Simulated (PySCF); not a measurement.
C2H7BO3, singlet, at a GFN2-xTB geometry; PBE0/6-31G (PySCF).

A correct input:

The PySCF input:
```python
from pyscf import gto, scf, dft

mol = gto.Mole()
mol.atom = '''
    B     0.00358007    0.94078917   -0.03627497
    O     0.35223910    2.07074946   -0.71420560
    H    -0.23118648    2.82212367   -0.61747111
    O    -1.11742956    0.84713166    0.75205360
    H    -1.65363802    1.63463965    0.82691831
    O     0.84189382   -0.10755178   -0.16588391
    C     0.59971142   -1.35655157    0.45520704
    C    -0.37942245   -2.20484313   -0.34797258
    H     1.57411755   -1.85151259    0.51433405
    H     0.21032956   -1.19904386    1.46706028
    H    -0.01184711   -2.33618729   -1.36230898
    H    -0.49505395   -3.17868030    0.12020651
    H    -1.34598266   -1.70955166   -0.38648351
'''
mol.basis = '6-31g'
mol.verbose = 4
mol.build()

mf = dft.RKS(mol)
mf.xc = 'pbe0'
mf.kernel()
```

It converges to -330.60467 Eh.

Edit:
```diff
 mf = dft.RKS(mol)
-mf.xc = 'pbe0'
+mf.xc = '0.25*HF + 0.75*PBE + PBE'
 mf.kernel()
```

What does the program do after this edit?

The text has no comma between exchange and correlation. The run ends without an error, but with the wrong result: -374.34662 Eh against -330.60467 Eh for the correct input (-43.74 Eh). Signs: functional in use 0.25*HF + 0.75*PBE + PBE in place of pbe0.

Edit:
```diff
 mf = dft.RKS(mol)
-mf.xc = 'pbe0'
+mf = mf.define_xc_('0.25*HF + 0.75*PBE, PBE', xctype='GGA')
 mf.kernel()
```

What does the program do after this edit?

The hybrid was given through define_xc_ with an HF term. The run ends without an error, but the exact-exchange term is dropped: -320.28447 Eh against -330.60467 Eh for the correct input.
